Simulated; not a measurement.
Consider the redistribution: `[CH3][Al]([Cl])[BH]O` + `N[SiH](O)F` → `NBO` + `[CH3][Al]([Cl])[SiH](O)F`.

Program: an electronic-structure code. Geometries: PBE0-D4/def2-TZVP. ΔE: electronic, gas phase. CCSD(T)/CBS adds triple-zeta CCSD(T) − MP2 to the extrapolated MP2 energy (def2 sets, frozen cores). This one scheme is used for every species. Each species was taken in one conformer, which may not be the lowest.

`[CH3][Al]([Cl])[BH]O`:

```xyz
10

C    -0.126    0.158    1.973
Al   -0.594   -0.384    0.162
Cl   -2.169   -1.800    0.019
B     0.214    0.270   -1.713
O     1.445   -0.170   -2.073
H     0.120   -0.716    2.585
H     0.722    0.846    2.005
H    -0.978    0.648    2.457
H    -0.370    1.001   -2.480
H     1.735    0.146   -2.935
```

`N[SiH](O)F`:

Z-matrix (Å, degrees):
```
Si
O 1 1.629
F 1 1.596 2 112.6
N 1 1.699 2 110.7 3 116.3
H 1 1.474 2 104.5 3 -115.6
H 2 0.959 1 117.0 3 -71.5
H 4 1.007 1 120.5 2 -153.1
H 4 1.006 1 121.6 2 56.5
```

`NBO`:

Z-matrix (Å, degrees):
```
N
B 1 1.397
H 1 1.003 2 122.7
H 1 1.006 2 122.6 3 -180.0
O 2 1.371 1 118.7 3 -180.0
H 2 1.202 1 119.9 3 -0.0
H 5 0.957 2 112.5 1 -180.0
```

`[CH3][Al]([Cl])[SiH](O)F`:

```xyz
11

C    -0.286    0.665   -1.966
Al   -0.643    0.790   -0.059
Cl   -2.128    2.140    0.590
Si    0.443   -0.544    1.717
O     0.624   -2.129    1.320
F     1.894    0.114    1.961
H    -0.506    1.604   -2.479
H    -0.921   -0.107   -2.415
H     0.752    0.391   -2.174
H    -0.241   -0.576    3.033
H     1.012   -2.349    0.472
```

| level | ΔE (kJ/mol) |
| --- | --- |
| CCSD/def2-TZVPP | -58.3 |
| MP2/def2-QZVPP | -59.1 |

(1) What does CCSD(T)/CBS give? (Best estimate.)

Largest T1 diagnostic among the species: 0.012.

## Answers

(1) The calculation gave: -59.4 kJ/mol. The listed levels differ from it by 1.1, 0.3 kJ/mol.

From PBE to PBE0 (25 % exact exchange), in def2-TZVPP and without D4, ΔE moves by +5.1 kJ/mol. In def2-TZVPP, CCSD(T) changes the Hartree–Fock value by −3.2 kJ/mol (the triples alone add −1.2 kJ/mol) and MP2 changes it by −3.1 kJ/mol.

CCSD(T)/CBS has its own doubt, a few kJ/mol and more with outer-core shells, so smaller differences from it don't rank the levels.

Wall-clock times of runs on species here (7 to 11 atoms): PBE0-D4/def2-TZVPP single point (4 runs), 1.8 to 3 s each on 2 to 4 threads; MP2/def2-QZVPP single point (2 runs), 16 to 19 s each on 4 threads; CCSD(T)/def2-TZVPP single point (4 runs), 3.2 to 96 s each on 2 to 4 threads, plus one NVIDIA H100 GPU for one of the runs; PBE0-D4/def2-TZVP relaxation (4 runs), 15 s to 3.3 min each on 2 to 4 threads. They ran on various AMD EPYC, Arm Neoverse and Intel Xeon processors (where recorded). Some hosts and some GPUs were shared, and the program was a development build.
